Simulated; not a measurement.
Computed order of ionisation of neptunium. At each step one electron was removed from each of the four highest sub-shells of the ion before, moves of one valence electron (up to charge 6) and mostly the configuration listed by NIST too were tried, and the lowest configuration was kept. Level of theory: scalar-relativistic Kohn-Sham, LDA (Slater exchange, Perdew-Wang correlation), spin-polarised, spherical densities, finite nucleus; Fermi nuclear charge, rms radius of each element as measured or else 0.836 A^(1/3) + 0.57 fm (a radial shooting solver on a logarithmic mesh with Libxc functionals). Open shells are filled with parallel spins first.

| species | lowest configuration found | NIST configuration | margin to the next tried (eV) | IE (eV) | NIST IE (eV) | kind |
|---|---|---|---|---|---|---|
| Np | [Rn] 5f5 7s2 | [Rn] 5f4 6d1 7s2 lies 1.424 eV higher | 1.424 | 6.029 | 6.266 | exp. |
| Np+ | [Rn] 5f5 7s1 | [Rn] 5f4 6d1 7s1 lies 1.821 eV higher | 1.307 | 12.119 | 11.5 | semi-emp. |
| Np2+ | [Rn] 5f5 | same | 2.027 | 21.689 | 19.7 | semi-emp. |
| Np3+ | [Rn] 5f4 | same | 6.107 | 35.277 | 33.8 | semi-emp. |
| Np4+ | [Rn] 5f3 | same | 9.932 | 50.241 | 48 | theory |
| Np5+ | [Rn] 5f2 | same | 14.053 | 66.350 | 65 | theory |
| Np6+ | [Rn] 5f1 | same | 13.103 | 83.457 | 92 | theory |
| Np7+ | [Rn] | [Hg] 5f1 6p5 lies 11.050 eV higher | 11.050 | 110.23 | 107 | theory |
| Np8+ | [Hg] 6p5 | differs (not computed) | 32.215 | 124.18 | 121 | theory |
| Np9+ | [Hg] 6p4 | differs (not computed) | 33.136 | 138.26 | 136 | theory |
| Np10+ | [Hg] 6p3 | differs (not computed) | 34.129 | 155.89 | 151 | theory |
| Np11+ | [Hg] 6p2 | same | 31.606 | 170.86 | 179 | theory |
| Np12+ | [Hg] 6p1 | same | 33.383 | 185.86 | 196 | theory |
| Np13+ | [Hg] | same | 35.433 | 238.63 | 233 | theory |

Reference values: NIST Atomic Spectra Database (exp. = measured, semi-emp. = semi-empirical, theory = theoretical value adopted there). Open shells are spherical and high-spin; term and fine-structure splittings are not resolved. Spin-orbit splitting is averaged out at the scalar-relativistic level. Tried without a valid solution: [Rn] 5f6 7s1.

Beside tabulated values, note that scalar-relativistic runs lack spin-orbit coupling.

Cost: 15 timed runs behind this needed 0.24 to 0.35 s of wall time each (median 0.28 s), on one thread (processor not recorded).
